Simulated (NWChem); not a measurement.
System: CH₇AlO₃; SMILES of its parts O.[OH][Al]([CH3])[OH]

```xyz
12

Al    -0.0243     0.1683    -0.1118
C     -0.0349     2.0819     0.2984
H      0.2100     2.6930    -0.5963
H      0.6926     2.3553     1.0910
H     -1.0408     2.4020     0.6420
O      1.4496    -0.7670    -0.2663
H      2.3278    -0.3590    -0.2927
O     -1.3917    -0.5680    -0.9654
H     -1.3498    -0.8697    -1.8846
O     -0.7007    -0.9691     1.4161
H      0.0501    -1.6036     1.4442
H     -1.3309    -1.3616     0.7441
```
Atoms are numbered in this order, from 1.

All runs: NWChem. Pople sets run with spherical d functions. STO-3G and 3-21G are far too small for this property and stand as cheap habits. All runs use the structure optimised with PBE-D3(BJ)/def2-SVP. No frequency run checked for a minimum. Field at 589 nm.

```
level           isotropic polarisability (bohr³)  anisotropy (bohr³)  relative time
--------------  --------------------------------  ------------------  -------------
B3LYP/STO-3G                                24.4                 7.6              1
B3LYP/6-31G*                                44.0                 6.0              5
B3LYP/def2-SVP                              44.4                 6.2              5
```

Times are rough ratios from one shared machine.
